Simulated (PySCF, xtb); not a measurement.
Al(H)2(OH)(MeCN) (C2H6AlNO), SMILES CC#N.[OH][AlH2] (of its parts, which are bonded in the computed structure), neutral, multiplicity 1.

GFN2-xTB in xtb 6.7.1 at its own geometry gives an orbital gap of 2.24 eV and a dipole moment of 7.70 D.

The structure is a stationary point at PBE-D3(BJ)/def2-SVP. The structure was generated by enumeration; whether it is a known compound was not checked.

Question: What does PySCF with PBE/def2-TZVP give? (Estimate from the structure and the level; the computed values follow.)

Answer: gap 3.71 eV (levels -5.74 and -2.03 eV), dipole 8.06 D.
